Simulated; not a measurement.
Input (PBE0/def2-TZVP):

Input:
```yaml
crystal:
  periodic: [false, false, false]
  atoms:
    - {symbol: Tl, position_ang: [-0.00000000, -0.00000000, -0.43926089]}
    - {symbol: Cl, position_ang: [0.00000000, 0.00000000, 2.09294892]}
basis:
  gaussian:
    orbitals: def2-TZVP
hamiltonian:
  xc: {name: PBE0}
relax: {f_tol: 0.003, max_steps: 100}
```

End of the output:

```
the calculation of the forces begins
reference -17215.48875041 eV, -632.6575425004 hartree; 19, 19 occupied and 68, 68 virtual orbitals, 727 factors
relax step   2: F+E_penalty+E_count = -17215.48872070 eV  Δ(F+E_penalty+E_count) = -3.691e-3 eV  max|allowed force component| = 5.293e-2 eV/Å  Δτ_max = 0.0182 Å  (31 SCF iters, accepted)
these checks for a lower state are left out or cut short: starts, cluster_reference, orbital_swaps, neighbouring_geometries, increment
integrals: 0.02 GiB planned
727 factors; their error is unknown
mean field: 0.23 GiB planned
mean field evaluation 32: about -17215.4889 eV, gradient 1.9e-5 eV
mean field -17215.48887870 eV, -632.6575472149 hartree, gradient 1.9e-5 eV, S^2 0.000000; 0 other end points of the search recorded, 0 dependent functions left out
the calculation of the forces begins
reference -17215.48890845 eV, -632.6575483082 hartree; 19, 19 occupied and 68, 68 virtual orbitals, 727 factors
relax step   3: F+E_penalty+E_count = -17215.48887870 eV  Δ(F+E_penalty+E_count) = -1.580e-4 eV  max|allowed force component| = 3.205e-3 eV/Å  Δτ_max = 0.0032 Å  (31 SCF iters, accepted)
these checks for a lower state are left out or cut short: starts, cluster_reference, orbital_swaps, neighbouring_geometries, increment
integrals: 0.02 GiB planned
727 factors; their error is unknown
mean field: 0.23 GiB planned
mean field -17215.48887920 eV, -632.6575472333 hartree, gradient 3.1e-5 eV, S^2 0.000000; 0 other end points of the search recorded, 0 dependent functions left out
the calculation of the forces begins
reference -17215.48890895 eV, -632.6575483265 hartree; 19, 19 occupied and 68, 68 virtual orbitals, 727 factors
relax step   4: F+E_penalty+E_count = -17215.48887920 eV  Δ(F+E_penalty+E_count) = -5.019e-7 eV  max|allowed force component| = 1.249e-3 eV/Å  Δτ_max = 0.0003 Å  (19 SCF iters, accepted)
integrals: 0.02 GiB planned
727 factors; their error is unknown
mean field: 0.23 GiB planned
mean field -17215.48887920 eV, -632.6575472333 hartree, gradient 3.1e-5 eV, S^2 0.000000; 1 other end points of the search recorded, 0 dependent functions left out
the calculation of the forces begins
reference -17215.48890895 eV, -632.6575483265 hartree; 19, 19 occupied and 68, 68 virtual orbitals, 727 factors
Total energy: -17215.48890895 eV, -632.6575483265 hartree
Atom 0 at    -0.000000    -0.000000    -0.424013 Å, force    -0.000000     0.000000    -0.001249 eV/Å
Atom 1 at     0.000000     0.000000     2.077701 Å, force     0.000000    -0.000000     0.001249 eV/Å
Dipole moment:     0.000000     0.000000    -0.936603 e Å
```
